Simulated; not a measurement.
Values are calculated unless marked as measured or tabulated.
The aluminium ion Al10+, 3 electrons, occupied as 1s1 2s1 3s1 (not the ground configuration).

Code: a radial shooting solver on a logarithmic mesh with Libxc functionals. Model: Dirac Kohn-Sham, PBEsol, spin-unpolarised, spherical densities, finite nucleus; Fermi nuclear charge, rms radius 3.061 fm.

Energy parts (eV):
part                     energy
total                 -2982.322
kinetic                2994.314
electron-nucleus      -6126.683
Hartree                 275.560
exchange-correlation   -125.512

Orbitals (lengths in bohr, moments of r in powers of bohr; r(max) is where P^2 peaks; r(90%) holds 90 % of the orbital's charge):
| orbital | occ. | eigenvalue (eV) | <r> | r(90%) | r(max) |
|---|---|---|---|---|---|
| 1s1/2 | 1 | -2094.320 | 0.1163 | 0.207 | 0.07694 |
| 2s1/2 | 1 | -459.2148 | 0.4856 | 0.742 | 0.4189 |
| 3s1/2 | 1 | -188.5831 | 1.141 | 1.64 | 1.093 |

The highest occupied level is 3s1/2 at -188.58 eV. The density falls to 0.001 e/bohr^3 at r = 2.13 bohr. Summed over all electrons, <r^2> = 1.771 bohr^2, which gives a Langevin (diamagnetic) susceptibility term of -1.4 x 10^-6 cm^3/mol.

Run time: the run behind this took 0.03 s of wall time on one thread (processor not recorded).
